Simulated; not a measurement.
Species: the einsteinium ion Es46+. Configuration: [Kr] 4d10 4f7 (the NIST ground configuration). All-electron calculation, Dirac Kohn-Sham, exchange-only PBE, spin-unpolarised, spherical densities, finite nucleus; open shells fill j = l - 1/2 first; Fermi nuclear charge, rms radius 5.85 fm (estimated from 0.836 A^(1/3) + 0.57 fm). Program: a radial shooting solver on a logarithmic mesh with Libxc functionals.

Normalised radial functions P(r) = r R(r) (large component), r in bohr:

r            4d5/2   4f5/2
0.000647    0.0000  0.0000
0.0007295   0.0000  0.0000
0.0008225   0.0000  0.0000
0.0009274   0.0000  0.0000
0.001046    0.0001  0.0000
0.001179    0.0001  0.0000
0.001329    0.0001  0.0000
0.001499    0.0002  0.0000
0.00169     0.0002  0.0000
0.001905    0.0003  0.0000
0.002148    0.0004  0.0000
0.002422    0.0006  0.0000
0.002731    0.0009  0.0000
0.003079    0.0012  0.0000
0.003472    0.0017  0.0000
0.003914    0.0024  0.0000
0.004413    0.0034  0.0000
0.004976    0.0047  0.0001
0.00561     0.0065  0.0001
0.006326    0.0091  0.0002
0.007132    0.0125  0.0003
0.008042    0.0172  0.0004
0.009067    0.0237  0.0006
0.01022     0.0323  0.0009
0.01153     0.0440  0.0013
0.013       0.0595  0.0020
0.01465     0.0800  0.0030
0.01652     0.1069  0.0046
0.01863     0.1417  0.0069
0.021       0.1863  0.0102
0.02368     0.2426  0.0152
0.0267      0.3124  0.0224
0.0301      0.3974  0.0328
0.03394     0.4984  0.0477
0.03827     0.6152  0.0688
0.04315     0.7455  0.0983
0.04865     0.8845  0.1388
0.05485     1.0238  0.1936
0.06185     1.1511  0.2663
0.06973     1.2499  0.3606
0.07862     1.3001  0.4801
0.08864     1.2797  0.6271
0.09995     1.1676  0.8021
0.1127      0.9481  1.0024
0.1271      0.6162  1.2212
0.1433      0.1818  1.4466
0.1615     -0.3260  1.6619
0.1821     -0.8602  1.8462
0.2053     -1.3600  1.9769
0.2315     -1.7614  2.0331
0.261      -2.0095  2.0000
0.2943     -2.0732  1.8733
0.3318     -1.9538  1.6623
0.3741     -1.6863  1.3891
0.4218     -1.3301  1.0853
0.4756     -0.9538  0.7862
0.5363     -0.6171  0.5230
0.6046     -0.3565  0.3158
0.6817     -0.1815  0.1707
0.7686     -0.0802  0.0813
0.8667     -0.0302  0.0336
0.9771     -0.0095  0.0118

4d5/2: eigenvalue -2697.3 eV, 1 radial node at r = 0.150 bohr, <r> = 0.302 bohr, 90 % of the charge inside 0.441 bohr. 4f5/2: eigenvalue -2341.5 eV, 0 radial nodes, <r> = 0.276 bohr, 90 % of the charge inside 0.414 bohr.

Run time: the run behind this took 0.12 s (wall time) on one thread (processor not recorded).
